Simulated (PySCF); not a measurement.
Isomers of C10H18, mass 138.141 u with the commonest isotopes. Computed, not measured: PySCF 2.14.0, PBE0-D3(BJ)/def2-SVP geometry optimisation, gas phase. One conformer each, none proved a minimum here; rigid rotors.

Question: Order these by radius of gyration √(Σ m r²/M), largest first.
A. `[CH2:1]1[CH2:2][CH2:3][C@H:4]2[CH2:5][CH2:6][CH2:7][CH2:8][C@@H:9]2[CH2:10]1` with C10–C1–C2–C3 -55°, C1–C2–C3–C4 55°, C2–C3–C4–C5 180°, C3–C4–C5–C6 180°
B. `[CH3:1][C:2]([CH3:3])([CH3:4])/[CH:5]=[CH:6]\[CH:7]1[CH2:8][CH2:9][CH2:10]1` with C5–C6–C7–C8 131°, C6–C7–C8–C9 141°, C7–C8–C9–C10 -20°, C8–C9–C10–C7 20°, C6–C7–C10–C9 -141°
C. `[CH3:1][CH2:2][CH2:3][C@@H:4]1[CH2:5][C@H:6]1[CH:7]1[CH2:8][CH2:9][CH2:10]1` with C1–C2–C3–C4 179°, C2–C3–C4–C5 -85°, C5–C6–C7–C8 -92°, C3–C4–C5–C6 -111°, C4–C5–C6–C7 -110°, C6–C7–C8–C9 -142°, C7–C8–C9–C10 19°
D. `[CH3:1][C:2]([CH3:3])([CH3:4])[C@@H:5]1[CH2:6][C@@H:7]1[CH:8]1[CH2:9][CH2:10]1` with C6–C7–C8–C9 10°
E. `[CH3:1][C@@H:2]1[CH2:3][CH2:4][C@@H:5]2[CH2:6][CH2:7][CH2:8][C@H:9]2[CH2:10]1` with C1–C2–C3–C4 -74°, C2–C3–C4–C5 -54°, C3–C4–C5–C6 175°, C4–C5–C6–C7 -160°

Answer: C (2.878 Å), B (2.518 Å), D (2.294 Å), A (2.217 Å), E (2.195 Å).

Question: Order these by out-of-plane moment Σ m c² = (Ia + Ib − Ic)/2, largest first.
A. `[CH3:1][C@@H:2]1[CH2:3][CH2:4][C@@H:5]2[CH2:6][CH2:7][CH2:8][C@H:9]2[CH2:10]1` with C1–C2–C3–C4 -74°, C2–C3–C4–C5 -54°, C3–C4–C5–C6 175°, C4–C5–C6–C7 -160°
B. `[CH3:1][C:2]([CH3:3])([CH3:4])/[CH:5]=[CH:6]\[CH:7]1[CH2:8][CH2:9][CH2:10]1` with C5–C6–C7–C8 131°, C6–C7–C8–C9 141°, C7–C8–C9–C10 -20°, C8–C9–C10–C7 20°, C6–C7–C10–C9 -141°
C. `[CH3:1][CH2:2][CH2:3][C@@H:4]1[CH2:5][C@H:6]1[CH:7]1[CH2:8][CH2:9][CH2:10]1` with C1–C2–C3–C4 179°, C2–C3–C4–C5 -85°, C5–C6–C7–C8 -92°, C3–C4–C5–C6 -111°, C4–C5–C6–C7 -110°, C6–C7–C8–C9 -142°, C7–C8–C9–C10 19°
D. `[CH2:1]1[CH2:2][CH2:3][C@H:4]2[CH2:5][CH2:6][CH2:7][CH2:8][C@@H:9]2[CH2:10]1` with C10–C1–C2–C3 -55°, C1–C2–C3–C4 55°, C2–C3–C4–C5 180°, C3–C4–C5–C6 180° (trans-decalin)
E. `[CH3:1][C:2]([CH3:3])([CH3:4])[C@@H:5]1[CH2:6][C@@H:7]1[CH:8]1[CH2:9][CH2:10]1` with C6–C7–C8–C9 10°

Answer: E (87.11 u·Å²), B (85.13 u·Å²), A (52.90 u·Å²), C (28.71 u·Å²), D (24.13 u·Å²).

Question: Order these by rotational constant C, smallest first.
A. `[CH3:1][C:2]([CH3:3])([CH3:4])[C@@H:5]1[CH2:6][C@@H:7]1[CH:8]1[CH2:9][CH2:10]1` with C6–C7–C8–C9 10°
B. `[CH3:1][CH2:2][CH2:3][C@@H:4]1[CH2:5][C@H:6]1[CH:7]1[CH2:8][CH2:9][CH2:10]1` with C1–C2–C3–C4 179°, C2–C3–C4–C5 -85°, C5–C6–C7–C8 -92°, C3–C4–C5–C6 -111°, C4–C5–C6–C7 -110°, C6–C7–C8–C9 -142°, C7–C8–C9–C10 19°
C. `[CH2:1]1[CH2:2][CH2:3][C@H:4]2[CH2:5][CH2:6][CH2:7][CH2:8][C@@H:9]2[CH2:10]1` with C10–C1–C2–C3 -55°, C1–C2–C3–C4 55°, C2–C3–C4–C5 180°, C3–C4–C5–C6 180° (trans-decalin)
D. `[CH3:1][C:2]([CH3:3])([CH3:4])/[CH:5]=[CH:6]\[CH:7]1[CH2:8][CH2:9][CH2:10]1` with C5–C6–C7–C8 131°, C6–C7–C8–C9 141°, C7–C8–C9–C10 -20°, C8–C9–C10–C7 20°, C6–C7–C10–C9 -141°
E. `[CH3:1][C@@H:2]1[CH2:3][CH2:4][C@@H:5]2[CH2:6][CH2:7][CH2:8][C@H:9]2[CH2:10]1` with C1–C2–C3–C4 -74°, C2–C3–C4–C5 -54°, C3–C4–C5–C6 175°, C4–C5–C6–C7 -160°

Answer: B (453.0 MHz), D (639.1 MHz), C (771.6 MHz), A (789.9 MHz), E (825.1 MHz).

```json
{"SMILES": "CC(C)(C)/C=C\\C1CCC1", "point group": "near Cs", "Ia (u·Å²)": "180.39", "Ib (u·Å²)": "780.64", "Ic (u·Å²)": "790.76", "κ": "-0.99", "μa (D)": "0.08", "μb (D)": "0.03", "μc (D)": "0.22"}
{"SMILES": "CC(C)(C)[C@@H]1C[C@@H]1C1CC1", "point group": "C1", "Ia (u·Å²)": "213.46", "Ib (u·Å²)": "600.58", "Ic (u·Å²)": "639.82", "κ": "-0.93", "μa (D)": "0.04", "μb (D)": "0.03", "μc (D)": "0.08"}
{"SMILES": "CCC[C@@H]1C[C@H]1C1CCC1", "point group": "C1", "Ia (u·Å²)": "125.88", "Ib (u·Å²)": "1047.08", "Ic (u·Å²)": "1115.52", "κ": "-0.98", "μa (D)": "0.10", "μb (D)": "0.04", "μc (D)": "0.06"}
{"SMILES": "C1CC[C@H]2CCCC[C@@H]2C1", "point group": "C2h", "Ia (u·Å²)": "207.28", "Ib (u·Å²)": "495.91", "Ic (u·Å²)": "654.94", "κ": "-0.70", "μa (D)": "0.00", "μb (D)": "0.00", "μc (D)": "0.00"}
{"SMILES": "C[C@@H]1CC[C@@H]2CCC[C@H]2C1", "point group": "C1", "Ia (u·Å²)": "212.05", "Ib (u·Å²)": "506.25", "Ic (u·Å²)": "612.50", "κ": "-0.78", "μa (D)": "0.11", "μb (D)": "0.01", "μc (D)": "0.03"}
```

Time and hardware: 5 timed runs behind this (PBE0-D3(BJ)/def2-SVP geometry optimisation; inputs of 28 atoms) needed 2.4 to 8.6 min of wall time each (median 3.4 min), on one thread of Arm Neoverse V1 or Intel Xeon 6975P-C (where recorded). Some hosts were shared with other jobs.
